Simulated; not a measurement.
Neutral rutherfordium inside a hard spherical wall (all orbitals vanish at R), configuration held at [Rn] 5f14 6d2 7s2 and not refilled when levels cross. All-electron calculation, scalar-relativistic Kohn-Sham, LDA (Slater exchange, VWN5 correlation), spin-polarised, spherical densities, finite nucleus; open shells are filled with parallel spins first (spin-orbit coupling, left out, can overturn this in heavy ions); Fermi nuclear charge, rms radius 5.95 fm (estimated from 0.836 A^(1/3) + 0.57 fm). Program: a radial shooting solver on a logarithmic mesh with Libxc functionals. Eigenvalues in eV for spin up, with the zero of energy where the potential of the charges vanishes at infinity; a dash marks a level that is unbound or too diffuse for the functional's potential to be trusted. A positive occupied level is held by the wall or, in an anion where self-interaction has pushed it up, behind a barrier. The pressure on the wall is -dE/dV.

| R (bohr) | E (hartree) | kinetic (hartree) | e(6p) | e(5f) | e(7s) | e(6d) | e(7p, empty) | e(7d, empty) | pressure (GPa) |
|---|---|---|---|---|---|---|---|---|---|
| free | -38442.7277 | 48060.300 | -33.791 | -17.533 | -6.327 | -2.654 | -1.400 | - | 0 |
| 15 | -38442.7277 | 48060.300 | -33.790 | -17.531 | -6.326 | -2.653 | -1.393 | 1.261 | < 0.0001 |
| 10 | -38442.7268 | 48060.308 | -33.712 | -17.451 | -6.272 | -2.586 | -1.200 | 3.011 | 0.0214 |
| 7 | -38442.7053 | 48060.461 | -32.897 | -16.606 | -5.626 | -1.857 | 0.270 | 7.914 | 1.18 |
| 6 | -38442.6595 | 48060.728 | -31.893 | -15.552 | -4.671 | -0.900 | 2.145 | 12.399 | 4.98 |
| 4 | -38442.0007 | 48063.703 | -26.063 | -9.172 | 4.383 | 6.044 | 17.889 | 40.394 | 138 |
| 3.5 | -38441.2856 | 48066.787 | -22.471 | -5.100 | 12.329 | 11.123 | 30.532 | 59.330 | 398 |
| 2 | -38419.8552 | 48152.090 | 35.050 | 49.401 | 162.99 | 93.567 | 226.43 | 301.23 | 31800 |

Time and hardware: 8 timed runs behind this took 0.42 to 0.51 s of wall time each (median 0.46 s), on one thread (processor not recorded).
